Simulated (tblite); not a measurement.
Species: C6H5NO2.
Atom-mapped SMILES: `[O:1]=[CH:2][O:3][c:4]1[cH:5][cH:6][n:7][cH:8][cH:9]1` (hydrogens: H10 on C2; H11 on C5; H12 on C6; H13 on C8; H14 on C9)

Computed with GFN2-xTB (tblite), gas phase: nudged elastic band of 9 images (0 to 8), spring 0.2 eV/Å², climbing image at the end, force threshold 0.05 eV/Å. The top image wasn't refined or checked by frequencies; at this threshold it can lie a kcal/mol or more above the true saddle point of the method.

The band describes a rotation about C4–O3 (aromatic carbon bearing oxygen, ester single-bonded oxygen), followed by the dihedral C5–C4–O3–C2, from the optimised start (178°) to a second optimised geometry at -2°.

Task: How does the energy change from image to image?

Result: 
```csv
image,dihedral (°),E (kcal/mol),C4–O3 (Å),C5···C2 (Å),largest true force (eV/Å)
0,178,0.00,1.387,3.61,0.01
1,-159,0.05,1.388,3.58,0.02
2,-136,0.38,1.392,3.49,0.04
3,-112,1.18,1.396,3.35,0.05
4,-89,1.51,1.399,3.19,0.04
5,-65,0.90,1.396,3.03,0.05
6,-43,0.29,1.392,2.93,0.04
7,-23,0.13,1.389,2.92,0.05
8,-2,0.00,1.387,2.96,0.01
```

Barriers of this band. The top is image 4 at -89°: 1.5 kcal/mol in either direction, as the ends lie within 0.002 eV of each other. The central bond is 0.012 Å longer at the top than at the start.

Task: What rate follows at 200 K for crossing this barrier forward?

Result: Taking the electronic barrier for the free energy of activation (no zero-point or entropy terms, transmission 1), rate = (kT/h)·exp(−ΔE/kT) ≈ 9 × 10^10 s⁻¹, whose inverse is 1 × 10^-11 s. An error of 1 kcal/mol in the barrier changes this by a factor of 12, and the method and the loose band can each miss by that much or more. The barrier is only 3.8 kT, where transition-state theory is rough.

What follows is the cost of the whole band run. Time: 4.0 s wall. Hardware: an Arm Neoverse V1 with one thread, shared host.
